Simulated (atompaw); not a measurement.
Plane-wave convergence, PAW (atompaw) potential for chlorine (Cl)

atompaw 4.2.0.5 input, output lines left out:

```
Cl 17
GGA-PBESOL scalarrelativistic loggrid 1500 logderivrange -4 5 226
3 3 0 0 0 0
3 0 1.5
3 1 5.5
0 0 0
c
c
v
c
v
2
1.40 1.05 1.15 1.00
y
-1
n
y
0.05
n
y
0.4
y
1.6
n
custom rrkj gramschmidtortho besselshape
3 -0.5 troulliermartins
1.40
1.40
1.40
1.40
1.40
1.14
```

The pseudo-atom Hamiltonian at the reference potential is diagonalised in spherical Bessel functions j_l(qr) that vanish at 20 bohr, with q² up to the cutoff. All-electron valence levels (Ry): 3s -1.5399, 3p -0.6495.

Task: How do the lowest levels (Ry) of each channel move with the cutoff, and are there ghosts?

Result:

| cutoff (Ry) | s #1 | p #1 | d #1 | d #2 | f #1 | Σ f·Δε (mRy) |
| --- | --- | --- | --- | --- | --- | --- |
| 8 | -1.5353 | -0.5579 | 0.0751 | 0.1690 | 0.1190 | 511.4 |
| 12 | -1.5366 | -0.6218 | 0.0750 | 0.1680 | 0.1190 | 158.2 |
| 15 | -1.5380 | -0.6391 | 0.0749 | 0.1675 | 0.1190 | 60.8 |
| 21 | -1.5396 | -0.6466 | 0.0749 | 0.1666 | 0.1190 | 17.3 |
| 25 | -1.5397 | -0.6483 | 0.0748 | 0.1663 | 0.1190 | 7.8 |
| 35 | -1.5398 | -0.6494 | 0.0748 | 0.1660 | 0.1190 | 1.7 |
| 40 | -1.5399 | -0.6495 | 0.0748 | 0.1659 | 0.1190 | 1.0 |
| 50 | -1.5400 | -0.6496 | 0.0748 | 0.1659 | 0.1190 | 0.4 |
| 400 | -1.5400 | -0.6496 | 0.0748 | 0.1659 | 0.1190 | 0.0 |

Result: no extra level below or beside the all-electron valence levels (s, p, d, f tested); 10 mRy is reached at 25 Ry and 1 mRy at 40 Ry.

Run time: the atompaw run behind this took 2 s on one thread (processor not recorded).
